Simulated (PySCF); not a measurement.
Fill in the blanks.

Cu(py)(OH), C₅H₆CuNO (singlet state).
Z-matrix (Å and degrees, PBE0-D3(BJ)/def2-SVP geometry), rows numbered from 1:
```
Cu
N   1  1.8920
C   2  1.3435  1  120.81
C   3  1.3886  2  122.57  1  -179.94
C   4  1.3929  3  118.91  2     0.01
C   5  1.3929  4  118.57  3    -0.02
C   2  1.3439  1  120.71  3  -179.94
H   3  1.0923  2  116.24  1     0.11
H   4  1.0914  3  119.61  2   179.99
H   5  1.0923  4  120.72  3   179.98
H   6  1.0913  5  121.41  4  -179.97
H   7  1.0923  2  116.35  1    -0.03
O   1  1.7751  2  176.38  3  -173.68
H  13  0.9628  1  110.13  3     6.56
```

```tsv
property	level	value
rotational constants A, B, C	PBE0-D3(BJ)/def2-SVP	5.927, 0.766, 0.678 GHz
dipole moment	CAM-B3LYP/def2-SVPD	9.14 D
HOMO energy	CAM-B3LYP/def2-SVPD	-7.14 eV
LUMO energy	CAM-B3LYP/def2-SVPD	?
lowest singlet excitation	TDDFT CAM-B3LYP/def2-SVPD	?
strongest line among the 15 lowest singlet transitions	TDDFT CAM-B3LYP/def2-SVPD	S2 at 3.77 eV (329 nm, f = 0.099)
lowest triplet excitation (Tamm–Dancoff)	TDA CAM-B3LYP/def2-SVPD	3.31 eV
static isotropic polarisability	CAM-B3LYP/def2-SVPD	92.9 au
electronic spatial extent ⟨r²⟩ about the centre of nuclear charge	CAM-B3LYP/def2-SVPD	?
13C chemical shifts (computed TMS as zero) by class	GIAO B3LYP/pcSseg-1 (pcSseg-2 on Cu)	155.8 (C3/C7), 142.8 (C5), 131.4 (C4/C6) ppm
1H chemical shifts (computed TMS as zero) by class	GIAO B3LYP/pcSseg-1 (pcSseg-2 on Cu)	8.61 (H8/H12), 7.63 (H10), 7.25 (H9/H11), -1.76 (H14) ppm
largest of the computed one-bond spin–spin couplings (means over like bonds)	PBE/pcJ-1 (pcSseg-1 on Cu), spin–dipole term left out for some pairs	13C–1H +177.5 (C3–H8 and 1 like it), 13C–1H +160.2 (C4–H9 and 1 like it), 13C–1H +158.4 (C5–H10), 13C–13C +54.8 (C3–C4 and 1 like it), 13C–13C +52.8 (C4–C5 and 1 like it), 17O–1H -50.5 (O13–H14), 15N–13C -3.6 (N2–C3 and 1 like it) Hz
```

Electronic properties: PySCF, gas phase, density fitting.

**Question.** Give the lowest singlet excitation.

**Answer.** 3.46 eV (358 nm, f = 0.001).

**Question.** The LUMO energy?

**Answer.** -1.04 eV.

**Question.** What is the electronic spatial extent ⟨r²⟩ about the centre of nuclear charge?

**Answer.** 1557 bohr².

The vertical singlet–triplet gap S1 − T1 is 0.15 eV (TDDFT singlet less Tamm–Dancoff triplet; S1: HOMO−1→LUMO, weight 0.93; T1: HOMO→LUMO, weight 0.81). The principal polarisabilities are 60.1, 93.7 and 124.9 au; their mean is the isotropic value. The 15 singlets span 3.46 to 5.63 eV, and their oscillator strengths add up to 0.15.

Wall times with 14 atoms in the input: B3LYP/pcSseg-1 Cu:pcSseg-2 NMR shielding, 1.8 min; TDDFT CAM-B3LYP/def2-SVPD, 3.4 min; PBE0-D3(BJ)/def2-SVP geometry optimisation, 5.6 min; PBE/pcJ-1 Cu:pcSseg-1 indirect spin-spin coupling, 6.5 min. They ran on one thread of Intel Xeon at 2.5 GHz. Each time covers all that its run computed. The hosts were shared, so the times are rough.
